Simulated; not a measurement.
Species: the rutherfordium ion Rf36+. Configuration: [Kr] 4d10 4f14 5s1 5p6 5d(3/2: 1, 5/2: 0) (not the ground configuration).

Method: Dirac Kohn-Sham, BLYP, spin-unpolarised, spherical densities, finite nucleus; Fermi nuclear charge, rms radius 5.95 fm (estimated from 0.836 A^(1/3) + 0.57 fm); computed with a radial shooting solver on a logarithmic mesh with Libxc functionals.

Energy parts (hartree):
total: -38094.6898
kinetic: 50716.9313
electron-nucleus: -99029.2580
Hartree: 10775.4098
exchange-correlation: -557.7729

Orbitals (lengths in bohr, moments of r in powers of bohr; r(max) is where P^2 peaks; r(90%) holds 90 % of the orbital's charge):
1s1/2: occ. 2; eigenvalue (hartree) -5818.440; r(max) 0.006357; r(90%) 0.0212; <r^2> 0.0001814; <1/r> 155.8
2s1/2: occ. 2; eigenvalue (hartree) -1176.683; r(max) 0.03977; r(90%) 0.0741; <r^2> 0.002612; <1/r> 40.69
2p1/2: occ. 2; eigenvalue (hartree) -1143.361; r(max) 0.02712; r(90%) 0.0632; <r^2> 0.001735; <1/r> 40.88
2p3/2: occ. 4; eigenvalue (hartree) -878.9477; r(max) 0.03776; r(90%) 0.0792; <r^2> 0.002886; <1/r> 26.32
3s1/2: occ. 2; eigenvalue (hartree) -339.8000; r(max) 0.1132; r(90%) 0.180; <r^2> 0.01701; <1/r> 14.55
3p1/2: occ. 2; eigenvalue (hartree) -324.0358; r(max) 0.1038; r(90%) 0.172; <r^2> 0.01502; <1/r> 14.51
3p3/2: occ. 4; eigenvalue (hartree) -260.9979; r(max) 0.1245; r(90%) 0.201; <r^2> 0.02097; <1/r> 10.63
3d3/2: occ. 4; eigenvalue (hartree) -236.3335; r(max) 0.09472; r(90%) 0.179; <r^2> 0.01547; <1/r> 10.53
3d5/2: occ. 6; eigenvalue (hartree) -224.6017; r(max) 0.09999; r(90%) 0.186; <r^2> 0.01700; <1/r> 9.869
4s1/2: occ. 2; eigenvalue (hartree) -122.4119; r(max) 0.2499; r(90%) 0.371; <r^2> 0.07610; <1/r> 6.283
4p1/2: occ. 2; eigenvalue (hartree) -114.9298; r(max) 0.2445; r(90%) 0.370; <r^2> 0.07440; <1/r> 6.191
4p3/2: occ. 4; eigenvalue (hartree) -97.16565; r(max) 0.2826; r(90%) 0.423; <r^2> 0.09818; <1/r> 4.869
4d3/2: occ. 4; eigenvalue (hartree) -85.43293; r(max) 0.2683; r(90%) 0.421; <r^2> 0.09382; <1/r> 4.708
4d5/2: occ. 6; eigenvalue (hartree) -82.31420; r(max) 0.2785; r(90%) 0.435; <r^2> 0.1006; <1/r> 4.474
4f5/2: occ. 6; eigenvalue (hartree) -66.96053; r(max) 0.2290; r(90%) 0.418; <r^2> 0.08689; <1/r> 4.264
4f7/2: occ. 8; eigenvalue (hartree) -66.05186; r(max) 0.2333; r(90%) 0.424; <r^2> 0.08983; <1/r> 4.177
5s1/2: occ. 1; eigenvalue (hartree) -57.59801; r(max) 0.4903; r(90%) 0.691; <r^2> 0.2732; <1/r> 3.075
5p1/2: occ. 2; eigenvalue (hartree) -54.24166; r(max) 0.4951; r(90%) 0.703; <r^2> 0.2812; <1/r> 2.995
5p3/2: occ. 4; eigenvalue (hartree) -48.43208; r(max) 0.5572; r(90%) 0.781; <r^2> 0.3495; <1/r> 2.521
5d3/2: occ. 1; eigenvalue (hartree) -43.26057; r(max) 0.5687; r(90%) 0.812; <r^2> 0.3709; <1/r> 2.392
5d5/2: occ. 0; eigenvalue (hartree) -42.23767; r(max) 0.5848; r(90%) 0.831; <r^2> 0.3900; <1/r> 2.310

The highest occupied level is 5d3/2 at -1177.2 eV. The electron density at the nucleus is 1.717e+07 e/bohr^3. The density falls to 0.001 e/bohr^3 at r = 1.29 bohr.

Time and hardware: the run behind this needed 0.19 s of wall time on one thread (processor not recorded).
